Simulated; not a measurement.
System: C₄H₈, charge 0, singlet. C4H8 (SMILES C/C=C/C).
B3LYP-D3(BJ)/def2-TZVP minimum from the program:
```xyz
12

C     -1.9511     0.1325    -0.0440
C     -0.5069     0.2933     0.3131
C      0.5069    -0.2933    -0.3131
C      1.9511    -0.1325     0.0440
H     -2.0781    -0.5365    -0.8965
H     -2.4059     1.0950    -0.2963
H     -2.5235    -0.2738     0.7952
H     -0.2899     0.9466     1.1559
H      0.2899    -0.9466    -1.1559
H      2.0781     0.5365     0.8965
H      2.5235     0.2738    -0.7952
H      2.4059    -1.0950     0.2963
```
Charge 0, spin multiplicity 1.

Atomisation energy term by term, kcal/mol (programs: the program). Open shells are spin-unrestricted; no spin-orbit coupling. Correlated methods leave the cores frozen. Rows without X2C or -DK are non-relativistic. CBS(X,Y): correlation extrapolated as X^-3, Hartree-Fock from the larger set. A bracket is a step between two methods taken in the basis named. '+ core + X2C': CCSD(T) terms for core correlation (cc-pwCVTZ) and scalar relativity (cc-pVTZ-DK). For partners of very few electrons the exact lower level stands in for a higher one.

| term | basis | kcal/mol |
|---|---|---|
| Hartree-Fock | cc-pVQZ | 881.72 |
| CCSD correlation | CBS(cc-pVTZ,cc-pVQZ) | 258.08 |
| (T) | CBS(cc-pVTZ,cc-pVQZ) | 15.24 |
| CCSDT(Q) - CCSD(T) | cc-pVDZ | 0.54 |
| core correlation | cc-pwCVTZ | 4.61 |
| scalar relativity | X2C, cc-pVTZ-DK | -0.72 |
| minus zero-point energy | B3LYP-D3(BJ)/def2-TZVP, harmonic | -67.51 |
| sum: D0 |  | 1092.0 |
